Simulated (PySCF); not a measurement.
PySCF was given this input:
```python
from pyscf import gto, scf, dft

mol = gto.M(
    atom='''
C    -0.07943100    0.61048000   -0.06917100
O     0.08695300    1.81600400   -0.06917100
O    -1.31588000    0.04088400   -0.06917100
H    -1.94707700    0.78950200   -0.06917100
C     0.99434500   -0.43682800   -0.06917100
H     1.96875800    0.04778500   -0.06917100
H     0.88923000   -1.07243300    0.81257600
H     0.88923000   -1.07243300   -0.95091800
H    -1.48613000   -0.72296300    0.55336600
''',
    basis='6-31g*',
    charge=1,
    verbose=3,
)

mf = dft.RKS(mol)
mf.xc = 'pbe'
mf.grids.atom_grid = (99, 590)
mf.grids.prune = None
mf.kernel()
```

**Question.** What does this run give for the nuclear repulsion energy, Mulliken (on the basis functions themselves) charges in atom order, HOMO energy, number of basis functions, HOMO-LUMO gap?

**Answer.** 
```
Item                                                                                                                                            Result
------------------------------------------------------------------  ----------------------------------------------------------------------------------
nuclear repulsion energy                                                                                                                   129.9723 Eh
Mulliken (on the basis functions themselves) charges in atom order  C1 0.50, O2 -0.24, O3 -0.50, H4 0.52, C5 -0.61, H6 0.29, H7 0.24, H8 0.27, H9 0.54
HOMO energy                                                                                                                                  -12.96 eV
number of basis functions                                                                                                                           66
HOMO-LUMO gap                                                                                                                                  4.98 eV
```

**Question.** Roughly what does it cost on one core?

**Answer.** roughly 15 core-seconds.
